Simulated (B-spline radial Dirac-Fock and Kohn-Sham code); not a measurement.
Cross section and asymmetry of the 6p3/2 subshell of Es³⁺

System: Es³⁺ in the configuration [Rn] 5f9 7p1 (an excited configuration). The computed 6p3/2 threshold is 60.15 eV; without correlation, outer thresholds are uncertain by 1 to 2 eV. With an open shell the threshold is an average over the terms of the final ion.

The run's input, task.json:

```json
{"items": [{
  "Z": 99,
  "q": 3,
  "cfg": [[1, 0, 2], [2, 0, 2], [2, 1, 6], [3, 0, 2], [3, 1, 6], [3, 2, 10], [4, 0, 2], [4, 1, 6], [4, 2, 10], [4, 3, 14], [5, 0, 2], [5, 1, 6], [5, 2, 10], [5, 3, 9], [6, 0, 2], [6, 1, 6], [7, 1, 1]],
  "A": 252,
  "rrms": 5.8505,
  "do": ["binding", "quiet", "photo", "scan"],
  "hv": [56.0, 60, 80, 299.0, 400, 553.0, 600, 1253.6, 5870.0, 15000, 19400.0, 34300.0, 70800.0, 100000, 132000.0, 150000]
}]}
```

Command: `python xray_run.py task.json out`

Level of theory: a relativistic central-field model (Hartree-Slater potential of the initial state, Latter tail, multipole expansion of the photon field, Dirac-Fock thresholds); a B-spline atomic structure program. Interchannel coupling and autoionising resonances are not included, so magnitudes near threshold are approximate.

```csv
kinetic energy (eV),σ (Mb),β
1.5,1.41,1.72
2.3,1.35,1.72
3.7,1.26,1.70
5.7,1.14,1.66
9.0,0.990,1.57
14.0,0.808,1.43
21.9,0.591,1.16
34.2,0.415,0.79
53.5,0.272,0.29
83.7,0.173,-0.17
130.9,0.110,-0.37
204.6,0.0709,-0.24
319.9,0.0455,0.08
```

The cross section shows no minimum in this range. It is largest at the lowest energy, 1.41 Mb. β ranges from -0.37 (at 130.9 eV) to 1.72.
